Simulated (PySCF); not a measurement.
**Structure and specific rotation at 589.3 nm (origin-invariant length gauge)**

Method used: TDDFT wB97X-D/def2-SVPD circular dichroism and optical rotation, one conformer, gas phase in PySCF 2.14.0. Geometry: GFN2-xTB.

Each molecule in one low-energy conformer. The parent is C[SiH2][C@@H]1CN[Si@H]1[AsH2].

The molecule is flexible and this is one conformer; a measurement averages over conformers. The calculation is non-relativistic, which matters for the atoms heavier than Zn.

Task: How does the specific rotation at 589.3 nm (origin-invariant length gauge) change along this series?
- C[SiH2][C@@H]1CN[Si@H]1[AsH2] (base)
- C[SiH2][C@@H]1CN[Si@@H]1[AsH2] (diastereomer)

Result: 
| molecule | [α]589 (deg dm⁻¹ (g/mL)⁻¹) | S1 (eV) | R(S1), velocity form (10⁻⁴⁰ esu² cm²) |
| --- | --- | --- | --- |
| C[SiH2][C@@H]1CN[Si@H]1[AsH2] | -29.5 | 5.39 | -31.1 |
| C[SiH2][C@@H]1CN[Si@@H]1[AsH2] | +228.9 | 5.42 | +20.7 |

The specific rotation at 589.3 nm (origin-invariant length gauge) is lowest for C[SiH2][C@@H]1CN[Si@H]1[AsH2] and highest for C[SiH2][C@@H]1CN[Si@@H]1[AsH2].

Time and hardware: two timed runs behind this (inputs of 19 atoms) took 3.3 min of wall time each, on one thread of Intel Xeon Platinum 8375C. The hosts were shared with other jobs, which can slow a run.
